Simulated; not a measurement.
Problem. Lr+, 102 electrons, occupied as [Rn] 5f14 7s2. Calculated with a radial shooting solver on a logarithmic mesh with Libxc functionals: scalar-relativistic Kohn-Sham, Slater X-alpha with alpha = 1.007, spin-polarised, spherical densities, finite nucleus; Fermi nuclear charge, rms radius 5.95 fm (estimated from 0.836 A^(1/3) + 0.57 fm). Some entries of the table are withheld. Estimate them.

| orbital | occ. | eigenvalue (eV) | r(max) (bohr) |
|---|---|---|---|
| 1s | 2 | -154304.9 | 0.006484 |
| 2s | 2 | -30302.50 | 0.04007 |
| 2p | 6 | -24037.01 | (1) |
| 3s | 2 | -7954.626 | 0.1144 |
| 3p | 6 | -6255.315 | 0.1201 |
| 3d | 10 | -5034.143 | 0.09875 |
| 4s | 2 | -2174.650 | 0.2532 |
| 4p | 6 | -1620.356 | 0.2762 |
| 4d | 10 | -1153.212 | 0.2782 |
| 4f | 14 | -690.2187 | 0.2363 |
| 5s | 2 | -520.9439 | 0.5107 |
| 5p | 6 | -340.6138 | (2) |
| 5d | 10 | -177.2693 | 0.6365 |
| 6s | 2 | -85.4544 | 1.058 |
| 6p | 6 | -42.9578 | 1.291 |
| 5f | 14 | -27.6733 | 0.7469 |
| 7s | 2 | -13.2721 | 2.640 |

Solution. 
(1) 2p r(max) (bohr): 0.03556
(2) 5p r(max) (bohr): 0.5743

The run behind this needed 0.35 s of wall time on one thread (processor not recorded).
